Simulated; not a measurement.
Species: the americium ion Am18+. Configuration: [Xe] 4f14 5d9.

All-electron calculation, scalar-relativistic Kohn-Sham, PBEsol, spin-polarised, spherical densities, finite nucleus; open shells are filled with parallel spins first (spin-orbit coupling, left out, can overturn this in heavy ions); Fermi nuclear charge, rms radius 5.9048 fm. Program: a radial shooting solver on a logarithmic mesh with Libxc functionals.

Energy parts (hartree):
part                       energy
total                 -30260.3904
kinetic                36043.6205
electron-nucleus      -75985.2481
Hartree                10160.3538
exchange-correlation    -479.1167

Orbitals (lengths in bohr, moments of r in powers of bohr; r(max) is where P^2 peaks):
orbital	occ.	eigenvalue (hartree)	r(max)	<r^4>	<1/r>	<r^2>
1s up	1	-4620.335	0.007666	1.651e-07	129.9	0.0002391
1s down	1	-4620.335	0.007666	1.651e-07	129.9	0.0002391
2s up	1	-885.5890	0.04597	0.00002224	30.66	0.003555
2s down	1	-885.5795	0.04597	0.00002224	30.66	0.003555
2p up	3	-730.2716	0.03962	0.00002090	25.17	0.003232
2p down	3	-730.2632	0.03962	0.00002089	25.17	0.003232
3s up	1	-235.8551	0.1303	0.0007822	11.27	0.02277
3s down	1	-235.8504	0.1303	0.0007822	11.27	0.02277
3p up	3	-193.0461	0.1339	0.0009545	9.739	0.02470
3p down	3	-193.0411	0.1339	0.0009544	9.739	0.02470
3d up	5	-157.5910	0.1096	0.0007396	9.001	0.02062
3d down	5	-157.5835	0.1096	0.0007396	9.001	0.02062
4s up	1	-70.88927	0.2895	0.01545	4.940	0.1041
4s down	1	-70.88035	0.2895	0.01545	4.940	0.1041
4p up	3	-56.88488	0.3108	0.02171	4.314	0.1223
4p down	3	-56.87642	0.3108	0.02170	4.314	0.1222
4d up	5	-43.39648	0.3133	0.02681	3.900	0.1325
4d down	5	-43.38656	0.3133	0.02679	3.900	0.1324
4f up	7	-29.35920	0.2698	0.02858	3.567	0.1280
4f down	7	-29.34869	0.2698	0.02852	3.567	0.1279
5s up	1	-25.67928	0.5923	0.2461	2.294	0.4225
5s down	1	-25.64059	0.5920	0.2457	2.296	0.4221
5p up	3	-21.11059	0.6555	0.3799	2.001	0.5230
5p down	3	-21.06695	0.6552	0.3797	2.002	0.5228
5d up	5	-16.36594	0.7237	0.6143	1.737	0.6580
5d down	4	-16.32091	0.7234	0.6153	1.737	0.6583

The highest occupied level is 5d down at -444.11 eV. For comparison, the ionisation energy in NIST's Atomic Spectra Database is 451 eV (theoretical). In exact Kohn-Sham theory the highest level is minus the ionisation energy; the functional's error, spin-orbit coupling or QED terms that a run lacks, the filling of open shells and the uncertainty of a tabulated value can all part the two. Summed over all electrons, <r^2> = 14.39 bohr^2, which gives a Langevin (diamagnetic) susceptibility term of -11.4 x 10^-6 cm^3/mol.

Timing: the calculation behind this took 0.26 s of wall time on one thread (processor not recorded).
